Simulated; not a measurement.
A set of 12 reactions (ligand exchange), with CCSD(T)/CBS values in kJ/mol:

```tsv
reaction	ΔE
`PBS` + CH₃NH₂ → `CNP` + `BS`	43.9
`C[SiH2]C(Cl)Cl` + `C[NH][AlH2]` → `C[SiH2][N](C)[AlH2]` + `ClCCl`	-55.4
`C#C[SiH2]C[SiH3]` + CH₃OH → `CO[SiH2]C[SiH3]` + `C#C`	-55.5
`C=C(Cl)[SiH2]S` + `[SiH3]S` → `[SiH3]S[SiH2]S` + `C=CCl`	-61.5
`CB(Cl)[SeH]` + CH₃NH₂ → `CNB(C)Cl` + H₂Se	-66.2
`[SiH3]C[S][GaH2]` + `C=N` → `C=[N][GaH2]` + `[SiH3]CS`	74.5
`[SiH3][In]([Cl])[Cl]` + NH₃ → `[NH2][In]([Cl])[Cl]` + SiH₄	36.6
`O[SiH2][SnH2][Cl]` + H₂Te → `O[SiH2][TeH]` + `[Cl][SnH3]`	-35.4
`[CH3][Al]([OH])[OH]` + HCl → `[OH][Al]([OH])[Cl]` + CH₄	-162.8
`C[SiH2]B1N[SiH2]1` + `NB(O)F` → `C[SiH2]OB(N)F` + `B1N[SiH2]1`	-109.5
`F[SiH2]BC[SiH3]` + `N[SiH](O)F` → `O[SiH](F)N[SiH2]F` + `BC[SiH3]`	-96.3
`C[S][Sn][O][SiH3]` + `[OH][Ga]([OH])[Cl]` → `[OH][Ga]([Cl])[O][SiH3]` + `C[S][Sn][OH]`	10.5
```

Gas-phase electronic energies from the program, PBE0-D4/def2-TZVP geometries. CCSD(T)/CBS adds triple-zeta CCSD(T) − MP2 to the extrapolated MP2 energy (def2 sets, frozen cores). This one scheme is used for every species. DFT in def2-TZVPP. Elements past krypton have def2 core potentials. For Ga, In, Se, Sn, Te outer-core shells are correlated without core-valence functions, which leaves a few kJ/mol of doubt a bond. Scalar relativity is left out up to krypton. One conformer a species, not always the lowest.

**Question.** Give the mean, mean absolute and largest difference (level minus CCSD(T)/CBS, kJ/mol) for: PBE-D4, ωB97X-V, B2PLYP, PBE, r2SCAN, PBE0, HF/def2-TZVPP, SCS-MP2/def2-TZVPP, CCSD/def2-TZVPP, CCSD(T)/def2-TZVPP, MP2/def2-QZVPP, HF/CBS(def2), MP2/CBS(def2), CCSD/CBS(def2). (Estimate.)

**Answer.** The program gave:
| level | mean | mean absolute | largest |
| --- | --- | --- | --- |
| PBE-D4 | 7.6 | 8.6 | 20.9 |
| ωB97X-V | -1.2 | 2.2 | -5.1 |
| B2PLYP | -2.0 | 2.6 | -8.8 |
| PBE | 7.2 | 8.6 | 20.0 |
| r2SCAN | 1.0 | 3.4 | 7.4 |
| PBE0 | 4.1 | 5.2 | 13.3 |
| HF/def2-TZVPP | -10.4 | 11.1 | -25.5 |
| SCS-MP2/def2-TZVPP | -3.8 | 4.3 | -7.8 |
| CCSD/def2-TZVPP | -1.7 | 2.4 | -4.0 |
| CCSD(T)/def2-TZVPP | -0.4 | 1.4 | 3.3 |
| MP2/def2-QZVPP | -2.1 | 2.8 | -7.5 |
| HF/CBS(def2) | -11.3 | 12.1 | -27.7 |
| MP2/CBS(def2) | -1.7 | 2.8 | -6.8 |
| CCSD/CBS(def2) | -1.3 | 1.5 | -4.1 |

The largest T1 diagnostic in the set is 0.017, for `C=[N][GaH2]` (customary mark 0.02).

CCSD(T)/CBS is a level of theory with its own doubt, and the functionals carry their triple-zeta basis error, so these figures describe this set and don't rank the functionals.

Wall times of runs on species here (2 to 15 atoms): PBE-D4/def2-TZVPP single point (47 runs), 0.25 to 6 s each on 2 to 4 threads, plus one NVIDIA H100 GPU for 4 of the runs; wB97X-V/def2-TZVPP single point (47 runs), 0.6 to 13 s each on 2 to 4 threads, plus one NVIDIA H100 GPU for 4 of the runs; PBE0-D4/def2-TZVP relaxation (47 runs), 0.65 to 70 s each on 2 to 4 threads, plus one NVIDIA H100 GPU for 6 of the runs; PBE0-D4/def2-TZVP vibrational analysis (34 runs), 1.5 s to 3.1 min each on 2 to 4 threads. They ran on various AMD EPYC, Arm Neoverse and Intel Xeon processors (where recorded). Some hosts and some GPUs were shared, so the times are rough. The program was a development build.
